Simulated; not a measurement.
All-electron atom: the fermium ion Fm11+ in [Hg] 5f7 6p2. All-electron calculation, Dirac Kohn-Sham, PBE, spin-unpolarised, spherical densities, finite nucleus; open shells fill j = l - 1/2 first; Fermi nuclear charge, rms radius 5.89 fm (estimated from 0.836 A^(1/3) + 0.57 fm). Program: a radial shooting solver on a logarithmic mesh with Libxc functionals.

Normalised radial functions P(r) = r R(r) (large component), r in bohr:

r,5f7/2,6d3/2
0.001384,0.0000,0.0001
0.00186,0.0000,0.0002
0.002481,0.0000,0.0004
0.003336,0.0000,0.0008
0.004449,0.0000,0.0016
0.005981,0.0000,0.0031
0.007978,0.0001,0.0061
0.01064,0.0003,0.0118
0.01431,0.0009,0.0229
0.01908,0.0024,0.0425
0.02565,0.0066,0.0767
0.03421,0.0168,0.1277
0.04563,0.0407,0.1933
0.06135,0.0932,0.2551
0.08183,0.1893,0.2628
0.11,0.3444,0.1543
0.1467,0.5221,-0.0776
0.1957,0.6318,-0.3177
0.2631,0.5220,-0.3340
0.3509,0.1091,-0.0021
0.4718,-0.5184,0.4469
0.6293,-1.0238,0.5077
0.8461,-1.1515,-0.0156
1.128,-0.8947,-0.7008
1.505,-0.4863,-0.9760
2.024,-0.1650,-0.6823
2.699,-0.0317,-0.2513
3.629,-0.0025,-0.0401
4.84,-0.0001,-0.0025

5f7/2: eigenvalue -177.49 eV, 1 radial node at r = 0.371 bohr, <r> = 0.913 bohr, 90 % of the charge inside 1.37 bohr. 6d3/2 (empty): eigenvalue -135.58 eV, 3 radial nodes at r = 0.135, 0.351, 0.841 bohr, <r> = 1.56 bohr, 90 % of the charge inside 2.18 bohr.

Cost: the run behind this took 0.21 s of wall time on one thread (processor not recorded).
